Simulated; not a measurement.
The structure below was handed to an optimiser as a first guess. [W(O)2(OH)]+ (intended: SMILES [O]=[W+](=[O])[OH]), all coordinates scaled by 1.25.

```xyz
5

W      0.6252    -0.0529     0.6920
O      2.2456    -0.9932    -0.4042
O     -0.4014    -1.4596     1.9901
O     -0.8436     0.9900    -0.7459
H     -1.6259     1.5158    -1.5320
```
Charge +1, spin multiplicity 1.

The numbers are results of PBE0/def2-TZVP with def2 ECPs, restricted, not measurements.

After 13 energy evaluations the energy has fallen by 268.1 kcal/mol and the intended bonds are there. Against the start: Newly counted as bonds: O4–H5 (1.23 → 0.97 Å). The end point (Cs): minimum.

Final geometry:
Distances (Å): W1–O2 1.675, W1–O3 1.675, W1–O4 1.810, O4–H5 0.967; angles (°): O2–W1–O3 103.6, O2–W1–O4 107.0, O3–W1–O4 107.0, W1–O4–H5 145.3.

Spin–orbit coupling is left out, which matters for heavy atoms. Bonds are judged by distance (1.2 times the sum of covalent radii, 1.32 for bridging hydrogen, 1.5 where pieces are held stiffly; atoms across a flat four-ring of two O, N, S or halogen bridges, and doubly bridged s-block atoms, are not joined).
